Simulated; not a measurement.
Results of a calculation; reference values are marked as such.
Species: Lr18+. Configuration: [Hg] 5f5. Code: a radial shooting solver on a logarithmic mesh with Libxc functionals. Model: scalar-relativistic Kohn-Sham, LDA (Slater exchange, VWN5 correlation), spin-polarised, spherical densities, finite nucleus; open shells are filled with parallel spins first (spin-orbit coupling, left out, can overturn this in heavy ions); Fermi nuclear charge, rms radius 5.95 fm (estimated from 0.836 A^(1/3) + 0.57 fm).

X-ray form factor f0, the Fourier transform of the density (f0(0) = 85):

| sin(theta)/lambda (1/angstrom) | f0 (electrons) |
|---|---|
| 0.05 | 84.687 |
| 0.1 | 83.763 |
| 0.15 | 82.270 |
| 0.2 | 80.277 |
| 0.25 | 77.867 |
| 0.3 | 75.138 |
| 0.4 | 69.114 |
| 0.5 | 62.923 |
| 0.6 | 57.093 |
| 0.8 | 47.449 |
| 1 | 40.449 |
| 1.25 | 34.086 |
| 1.5 | 29.081 |
| 2 | 21.331 |

Timing: the calculation behind this took 0.39 s of wall time on one thread (processor not recorded).
